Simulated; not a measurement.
The numbers below are computed, except where a source is named.
Ionisation of the neptunium ion Np+, [Rn] 5f4 6d1 7s1, to Np2+, [Rn] 5f5, under several functionals. Scalar-relativistic Kohn-Sham, spin-polarised, spherical densities, finite nucleus; open shells are filled with parallel spins first (spin-orbit coupling, left out, can overturn this in heavy ions); a radial shooting solver on a logarithmic mesh with Libxc functionals.

functional                               E(Np+) (hartree)  Exc (hartree)  IE (eV)  -e(HOMO) (eV)  <r> HOMO (bohr)  IE error (eV)
PW91                                          -28750.4633      -483.1831   10.109          8.582            2.867         -1.391
SOGGA                                         -28740.4885      -473.2683    9.952          8.492            2.862         -1.548
exchange-only LDA                             -28724.1375      -456.8975   10.047          7.894            2.940         -1.453
PBEsol                                        -28741.2180      -474.0018   10.042          8.566            2.862         -1.458
LDA (Slater exchange, VWN5 correlation)       -28733.9929      -466.8457   10.302          8.677            2.868         -1.198

NIST Atomic Spectra Database: 11.5 eV (semi-empirical). Closest: LDA (Slater exchange, VWN5 correlation). The Delta-SCF values span 0.35 eV, the total energies 26.33 hartree. The highest occupied level is 6d. Open shells are spherical and high-spin; term and fine-structure splittings are not resolved. Spin-orbit splitting is averaged out at the scalar-relativistic level.

Cost: 10 timed runs behind this took 0.32 to 0.37 s of wall time each (median 0.34 s), on one thread (processor not recorded).
